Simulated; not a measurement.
The numbers below are computed, except where a source is named.
Np8+, 85 electrons, occupied as [Hg] 5f1 6p4 (the NIST ground configuration).

Level of theory: scalar-relativistic Kohn-Sham, SCAN, spin-unpolarised, spherical densities, finite nucleus; meta-GGA in the generalised Kohn-Sham scheme; Fermi nuclear charge, rms radius 5.7436 fm (a radial shooting solver on a logarithmic mesh with Libxc functionals).

Energy parts (hartree):
total: -28738.2956
kinetic: 33910.4116
electron-nucleus: -72497.3976
Hartree: 10327.1501
exchange-correlation: -478.4597

Orbitals (lengths in bohr, moments of r in powers of bohr; <r^-3> diverges for s and p1/2; r(max) is where P^2 peaks):
orbital  occ.  eigenvalue (hartree)       <r^4>   <1/r>  <r^-3>    r(max)
1s          2             -4382.875   1.852e-07   125.0       -  0.007970
2s          2             -827.6564  0.00002519   29.50       -   0.04748
2p          6             -685.9961  0.00002318   24.49   49770   0.04070
3s          2             -213.4452   0.0008862   10.87       -    0.1344
3p          6             -174.0586    0.001067   9.464   12130    0.1374
3d         10             -140.2640   0.0008274   8.760    1332    0.1126
4s          2             -58.12978     0.01777   4.742       -    0.2993
4p          6             -45.21543     0.02475   4.169    3210    0.3201
4d         10             -32.32661     0.03110   3.764   322.7    0.3232
4f         14             -18.79286     0.03519   3.420   72.36    0.2806
5s          2             -16.14458      0.3134   2.146       -    0.6204
5p          6             -12.11128      0.5054   1.861   773.6    0.6883
5d         10              -7.83529      0.9626   1.567   65.77    0.7712
6s          2              -5.43021       5.446  0.9900       -     1.271
6p          4              -4.26509       9.543  0.8457   176.1     1.469
5f          1              -3.83774       3.476   1.142   8.916    0.9621

The highest occupied level is 5f at -104.43 eV. For comparison, the ionisation energy in NIST's Atomic Spectra Database is 121 eV (theoretical). In exact Kohn-Sham theory the highest level is minus the ionisation energy; the functional's error, spin-orbit coupling or QED terms that a run lacks, the filling of open shells and the uncertainty of a tabulated value can all part the two. The electron density at the nucleus is 7.464e+06 e/bohr^3 (large components only). Summed over all electrons, <r^2> = 33.46 bohr^2, which gives a Langevin (diamagnetic) susceptibility term of -26.5 x 10^-6 cm^3/mol.

Beside tabulated values, note that spin-unpolarised runs miss the spin-polarisation part of the exchange energy of open shells, and scalar-relativistic runs lack spin-orbit coupling.

Run time: the calculation behind this took 0.21 s of wall time on one thread (processor not recorded).
